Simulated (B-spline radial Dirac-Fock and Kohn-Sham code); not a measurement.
## Relativistic shifts of the levels of Cm⁷⁰⁺

System: Cm⁷⁰⁺, 1s2 2s2 2p6 3s2 3p6 3d8.

Both columns are ΔSCF binding energies of the configuration average from a radial finite-basis atomic code: non-relativistic Hartree-Fock with a point nucleus, and Dirac-Fock with a finite nucleus and the Coulomb interaction alone, averaged over the two j levels with weights 2j+1.

```
shell  Hartree-Fock (eV)  Dirac-Fock (eV)  shift (eV)  shift (%)
   1s           115308.5         134207.7   +18899.20     +16.39
   2s            24244.0          29629.1    +5385.09     +22.21
   2p            23644.8          25600.0    +1955.16      +8.27
   3s             9406.9          10959.5    +1552.59     +16.50
   3p             9129.5           9796.4     +666.93      +7.31
   3d             8660.1           8737.9      +77.85      +0.90
```

Relativity binds 1s, 2s, 2p, 3s, 3p, 3d more strongly, among those listed most of all 2s in relative terms.

Values without a named source are computed, but for edge energies of neutral atoms, which are taken from tables.
